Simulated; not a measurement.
cis-V(NH3)2(ox)2 (C₄H₆N₂O₈V), relaxed as a doublet with UKS r2SCAN-D4/def2-SVP, starting from the GFN2-xTB geometry. Force threshold 0.03 eV/Å.

Start:

```xyz
21

C     1.900    1.035   -1.638
C     2.573    0.873   -0.007
C    -1.934   -1.510   -1.165
C    -0.457   -2.473   -1.016
N    -0.765    2.056    0.476
N    -0.608   -0.687    2.047
O     0.714    0.733   -1.504
O     2.642    1.406   -2.489
O     3.711    1.173    0.165
O     1.610    0.476    0.652
O    -1.633   -0.453   -0.606
O    -2.878   -2.004   -1.693
O    -0.476   -3.563   -1.490
O     0.310   -1.752   -0.377
V    -0.047    0.047    0.088
H    -1.684    2.104    0.910
H    -0.845    2.460   -0.457
H    -0.118    2.629    1.013
H    -0.095   -1.565    2.128
H    -1.601   -0.891    2.144
H    -0.318   -0.092    2.820
```

```tsv
step	energy (eV)	largest force component (eV/Å)	SCF passes
1	-49261.7269	4.946	58
2	-49262.4706	2.946	34
3	-49262.9960	1.123	40
4	-49263.2159	0.618	43
5	-49263.2543	0.808	36
6	-49263.2868	0.383	35
7	-49263.3023	0.103	38
8	-49263.3058	0.084	36
9	-49263.3090	0.086	31
10	-49263.3105	0.047	33
11	-49263.3107	0.022	31
```

Force components are those of the run's own axes.

End:

```csv
atom,x (Å),y (Å),z (Å)
C1,2.1812,1.2210,-1.3981
C2,2.6059,1.0742,0.1045
C3,-2.1064,-1.5720,-1.0222
C4,-0.8664,-2.5321,-1.0203
N5,-0.7924,1.8948,0.2712
N6,-0.3916,-0.7145,1.9055
O7,0.9516,0.7302,-1.5398
O8,2.8675,1.7164,-2.2440
O9,3.6466,1.4667,0.5455
O10,1.6343,0.4653,0.7897
O11,-1.7388,-0.3608,-0.5954
O12,-3.2078,-1.9049,-1.3500
O13,-0.9023,-3.6759,-1.3703
O14,0.1854,-1.8631,-0.5520
V15,0.0657,-0.0655,-0.1200
H16,-1.7545,1.8251,0.6091
H17,-0.8396,2.3482,-0.6461
H18,-0.2663,2.5157,0.8905
H19,0.0791,-1.6186,2.0057
H20,-1.3774,-0.8578,2.1362
H21,0.0262,-0.0924,2.6004
```

By distances, no bond broke or formed. The bond that changes most is C1–C2, from 1.77 to 1.57 Å (atoms count from 1).

No frequencies were taken in this run, so the end may be a saddle point.

It took 69 s on 2 threads of AMD EPYC 7R13 on a shared host and a share (18 GiB) of an NVIDIA H100 80GB HBM3, peak host memory 0.98 GiB.
